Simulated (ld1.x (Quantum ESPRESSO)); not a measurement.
## Building the ultrasoft potential for cobalt (Co) (PBE, scalar-relativistic).

Input for ld1.x (Quantum ESPRESSO) 7.5:

```
&input
   title='Co', zed=27., rel=1, dft='PBE', iswitch=3,
   config='[Ar] 3d7.5 4s1.5 4p0',
   nld=3, rlderiv=3.40, eminld=-2.0, emaxld=5.0, deld=0.02
 /
 &inputp
   pseudotype=3, tm=.true., lloc=-1, rcloc=2.60,
   nlcc=.true., new_core_ps=.true., rcore=0.85,
   which_augfun='PSQ', rmatch_augfun_nc=.true.,
   file_pseudopw='Co.UPF', file_wfcaegen='ae.wfc', file_wfcncgen='nc.wfc', file_beta='beta', file_chi='chi', file_wfcusgen='us.wfc'
 /
6
4S  1  0   1.50   0.00  1.50  1.80  0.0
4S  1  0   0.00   2.40  1.50  1.80  0.0
4P  2  1   0.00   0.00  2.45  3.15  0.0
4P  2  1   0.00   0.65  2.45  3.15  0.0
3D  3  2   7.50   0.00  1.30  1.65  0.0
3D  3  2   0.00   0.95  1.30  1.65  0.0
 &test
   configts(1)='3d7.5 4s1.5 4p0'
 /
```

Command:

```bash
ld1.x < Co.in > Co.out
```

The program printed (shortened: banner, matrices, multipoles, cross overlaps and the repeated all-electron block are left out):

```
[... start of the log left out ...]
      Wfc-us  4S rcutus= 1.785  Estimated cut-off energy=    16.29 Ry
      Wfc-us  4P rcutus= 3.171  Estimated cut-off energy=     7.36 Ry
      Wfc-us  4P rcutus= 3.171  Estimated cut-off energy=     9.21 Ry
      Wfc-us  3D rcutus= 1.656  Estimated cut-off energy=    42.47 Ry
      Wfc-us  3D rcutus= 1.656  Estimated cut-off energy=    73.46 Ry

     Q pseudized with Bessel functions
     Expected ecutrho=     245.6443 due to l1=  2   l2=  2

       Warning: n=1, l=0 expected 0 nodes, found 1
       Setting wfc to zero for this iteration
       (This warning will only be printed once per wavefunction)

       Zero norm: self consistency problem; state:  2 (l=  0, j=0.0)

     ------------------- End of pseudopotential generation -------------------

     Computing logarithmic derivative in   3.39714

       Warning: n=3, l=2 expected 0 nodes, found 1
       Setting wfc to zero for this iteration
       (This warning will only be printed once per wavefunction)

       Zero norm: self consistency problem; state:  1 (l=  2, j=0.0)
       Zero norm: self consistency problem; state:  2 (l=  0, j=0.0)
       Zero norm: self consistency problem; state:  1 (l=  2, j=0.0)
       Zero norm: self consistency problem; state:  2 (l=  0, j=0.0)
       Zero norm: self consistency problem; state:  1 (l=  2, j=0.0)
       Zero norm: self consistency problem; state:  2 (l=  0, j=0.0)

 %%%%%%%%%%%%%%%%%%%%%%%%%%%%%%%%%%%%%%%%%%%%%%%%%%%%%%%%%%%%%%%%%%%%%%%%%%%%%%
     Error in routine run_pseudo (1):
     Errors in PS-KS equation
 %%%%%%%%%%%%%%%%%%%%%%%%%%%%%%%%%%%%%%%%%%%%%%%%%%%%%%%%%%%%%%%%%%%%%%%%%%%%%%

     stopping ...
```

The run stopped because the pseudo-atom solver did not find the valence states with the expected number of nodes, which is the usual sign of a ghost state.

The run took about 0.38 s on one core of a shared server CPU.
